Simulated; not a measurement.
Cost and result up the ladder for TcO3(CH3) (CH₃O₃Tc) (8 atoms). Charge 0, multiplicity 1. Geometry: B3LYP-D4/def2-SVP.

```xyz
8

Tc    0.871   -0.347   -0.350
O     2.028    0.154    0.756
O     0.695   -2.014   -0.411
O     1.056    0.353   -1.863
C    -0.938    0.374    0.377
H    -1.097   -0.045    1.381
H    -1.736    0.054   -0.308
H    -0.879    1.471    0.419
```

The program on 4 threads of Arm Neoverse V2 on a shared host. Times are rough, and most runs start from the orbitals of an earlier one. No level here is sound enough to serve as a yardstick. Binding counts from free atoms at the same level (Tc sextet, O triplet, C triplet, H doublet; other spins of the atoms weren't run), without zero-point energy or a counterpoise term.

In the def2 sets Tc takes a core potential; there is no spin–orbit coupling.

Run but left out: HF/STO-3G, BHLYP-D4/def2-TZVP, B2PLYP/def2-TZVP (restricted singlet, unstable in another Hartree–Fock run and untested here); CCSD(T)/def2-TZVP (restricted singlet, unstable towards broken spin symmetry).

```csv
level,functions,wall time
PBE-D4/def2-SVP,102,0.85 s
PBE0-D4/def2-SVP,102,1 s
PBE-D4/def2-TZVP,182,1.4 s
revPBE-D4/def2-TZVP,182,1.4 s
BLYP-D4/def2-TZVP,182,1.6 s
PBE0-D4/def2-TZVP (with forces),182,2.6 s
r2SCAN-D4/def2-TZVP,182,3.1 s
r2SCAN0-D4/def2-TZVP,182,3.3 s
r2SCANh-D4/def2-TZVP,182,3.3 s
B97M-V/def2-TZVP,182,6.5 s
```

**Question.** Estimate what each level gives for the binding energy per atom (eV).

**Answer.** 
| level | binding energy per atom (eV) | remarks |
| --- | --- | --- |
| PBE-D4/def2-SVP | 4.61 | restricted SCF unstable in HF |
| PBE0-D4/def2-SVP | 4.15 | restricted SCF unstable in HF |
| PBE-D4/def2-TZVP | 4.56 | – |
| revPBE-D4/def2-TZVP | 4.42 | restricted SCF unstable in HF |
| BLYP-D4/def2-TZVP | 4.46 | restricted SCF unstable in HF |
| PBE0-D4/def2-TZVP (with forces) | 4.13 | restricted SCF unstable in HF |
| r2SCAN-D4/def2-TZVP | 4.31 | restricted SCF unstable in HF |
| r2SCAN0-D4/def2-TZVP | 3.93 | restricted SCF unstable in HF |
| r2SCANh-D4/def2-TZVP | 4.16 | restricted SCF unstable in HF |
| B97M-V/def2-TZVP | 4.20 | restricted SCF unstable in HF |
